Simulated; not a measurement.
Values are calculated unless marked as measured or tabulated.
Ds I, 110 electrons, occupied as [Rn] 5f14 6d9 7s1 (a chosen configuration; the ground configuration is not known). Code: a radial shooting solver on a logarithmic mesh with Libxc functionals. Model: non-relativistic Kohn-Sham, LDA (Slater exchange, Perdew-Wang correlation), spin-polarised, spherical densities, point nucleus; open shells are filled with parallel spins first (spin-orbit coupling, left out, can overturn this in heavy ions); relativity is left out, which matters for an element this heavy.

Radial electron density D(r) = 4 pi r^2 rho(r):

| r (bohr) | D(r) (e/bohr) | spin D(r) |
|---|---|---|
| 0.0004582 | 2.303 | 0.0000364 |
| 0.0005377 | 3.116 | 0.0000492 |
| 0.0006361 | 4.267 | 0.0000674 |
| 0.0007464 | 5.735 | 0.0000905 |
| 0.0008759 | 7.676 | 0.000121 |
| 0.001028 | 10.22 | 0.000161 |
| 0.001216 | 13.73 | 0.000216 |
| 0.001427 | 18.05 | 0.000283 |
| 0.001675 | 23.54 | 0.000368 |
| 0.001965 | 30.41 | 0.000473 |
| 0.002325 | 39.33 | 0.000608 |
| 0.002728 | 49.58 | 0.000759 |
| 0.003201 | 61.56 | 0.000930 |
| 0.003757 | 75.10 | 0.00111 |
| 0.004444 | 90.50 | 0.00130 |
| 0.005215 | 105.5 | 0.00145 |
| 0.00612 | 119.6 | 0.00155 |
| 0.007182 | 131.6 | 0.00154 |
| 0.008496 | 140.2 | 0.00140 |
| 0.00997 | 143.8 | 0.00110 |
| 0.0117 | 142.9 | 0.000681 |
| 0.01373 | 139.1 | 0.000250 |
| 0.01624 | 135.4 | 0.0000233 |
| 0.01906 | 136.6 | 0.000372 |
| 0.02237 | 145.7 | 0.00169 |
| 0.02625 | 163.4 | 0.00435 |
| 0.03105 | 186.6 | 0.00879 |
| 0.03644 | 205.0 | 0.0145 |
| 0.04276 | 211.6 | 0.0212 |
| 0.05018 | 204.8 | 0.0282 |
| 0.05936 | 191.7 | 0.0348 |
| 0.06965 | 187.1 | 0.0384 |
| 0.08174 | 197.0 | 0.0360 |
| 0.09592 | 211.8 | 0.0249 |
| 0.1135 | 211.6 | 0.00763 |
| 0.1332 | 189.2 | 0.000222 |
| 0.1563 | 163.4 | 0.0180 |
| 0.1834 | 157.5 | 0.0564 |
| 0.2169 | 168.5 | 0.0792 |
| 0.2546 | 163.7 | 0.0512 |
| 0.2987 | 128.2 | 0.00512 |
| 0.3506 | 85.45 | 0.0173 |
| 0.4147 | 66.50 | 0.108 |
| 0.4866 | 71.56 | 0.168 |
| 0.5711 | 73.48 | 0.114 |
| 0.6702 | 60.10 | 0.0161 |
| 0.7928 | 40.11 | 0.0356 |
| 0.9303 | 27.22 | 0.221 |
| 1.092 | 21.18 | 0.461 |
| 1.281 | 17.41 | 0.626 |
| 1.516 | 13.02 | 0.676 |
| 1.779 | 8.757 | 0.655 |
| 2.087 | 5.367 | 0.619 |
| 2.449 | 3.114 | 0.576 |
| 2.897 | 1.709 | 0.506 |
| 3.4 | 0.9438 | 0.407 |
| 3.99 | 0.5011 | 0.288 |
| 4.682 | 0.2481 | 0.175 |
| 5.539 | 0.1053 | 0.0859 |
| 6.5 | 0.03976 | 0.0353 |
| 7.628 | 0.01232 | 0.0115 |
| 8.951 | 0.003010 | 0.00291 |
| 10.59 | 0.0005071 | 0.000499 |

D(r) has 5 maxima, at r = 0.0104, 0.0424, 0.105, 0.229, 0.540 bohr, and minima at 0.0172, 0.0675, 0.175, 0.421 bohr, inside which lie 1.88, 11.32, 31.65, 61.91 electrons.

The calculation behind this took 2.9 s (wall time) on one thread (processor not recorded).
